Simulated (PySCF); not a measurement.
Mo(PH3)(CO)5, C5H3MoO5P (singlet state).
SMILES: `[O+]#[C-]->[Mo](<-[PH3])(<-[C-]#[O+])(<-[C-]#[O+])(<-[C-]#[O+])<-[C-]#[O+]`

A linear-response calculation (PySCF, def2-SVPD basis, gas phase, vertical, core orbitals frozen in the response) gave these numbers; the functional is withheld.

Orbital energies (eV): HOMO-3 -11.08, HOMO-2 -7.96, HOMO-1 -7.81, HOMO -7.81, LUMO -0.79, LUMO+1 -0.36, LUMO+2 -0.36.

```tsv
state	E (eV)	f	main configurations (H = HOMO, L = LUMO)
S1	3.67	0.0001	H-2→L (80%)
S2	3.73	0.0043	H-1/H→L (≥74%), H-2→L+1/L+2 (≥13%)
S3	3.73	0.0042	H-1/H→L (≥71%), H-2→L+1/L+2 (≥13%)
S4	3.80	0.0000	H-1/H→L+1/L+2 (≥87%)
S5	3.91	0.0000	H-1/H→L+1/L+2 (≥73%), H-2→L (12%)
S6	4.06	0.0001	H-1/H→L+1/L+2 (≥83%)
```

Triplets, Tamm–Dancoff:

```
state  E (eV)  λ (nm)  main configurations (H = HOMO, L = LUMO)
   T1    3.38   366.6                            H-1/H→L (≥86%)
   T2    3.38   366.6                            H-1/H→L (≥86%)
   T3    3.54   349.9                               H-2→L (80%)
```

Vertical ionisation energy by ΔSCF with the same functional: 8.09 eV. Mean static polarisability: 152.6 au.

Orbitals of the list HOMO-3 to LUMO+2 that lie within 0.01 eV of each other are written together with a slash and their weights summed (≥ marks a lower bound); for degenerate orbitals outside that list single weights are arbitrary.

**Question.** Name the functional.
A. B3LYP
B. PBE
C. HF
D. CAM-B3LYP

**Answer.** D. CAM-B3LYP is range-separated, 19% exact exchange at short range and 65% at long range (ω = 0.33 bohr⁻¹). In this run −ε(HOMO) = 7.81 eV differs from the ΔSCF value by -0.28 eV, and S1 differs from the orbital gap of 7.02 eV by -3.35 eV. The ratio −ε(HOMO)/IP is 0.97. Small neutral molecules mostly give 0.85 to 0.93 with CAM-B3LYP, 0.5 to 0.7 with PBE, 0.67 to 0.83 with B3LYP; Hartree–Fock can't fall below 1, since the ion's relaxation only lowers the ΔSCF value.

Theory: TDDFT CAM-B3LYP/def2-SVPD, vertical, gas phase, core orbitals frozen in the response, def2 core potentials past Kr in PySCF 2.14.0, density-fitted response routines. Geometry: PBE0-D3(BJ)/def2-SVP; no solvent, vibrations or thermal averaging. Spin–orbit coupling is left out.

Time and hardware: the TDDFT CAM-B3LYP/def2-SVPD run behind this (15 atoms in its input) took 20 min of wall time on one thread of AMD EPYC, with a peak memory of 1.9 GiB. The host was shared with other jobs, which can slow a run.
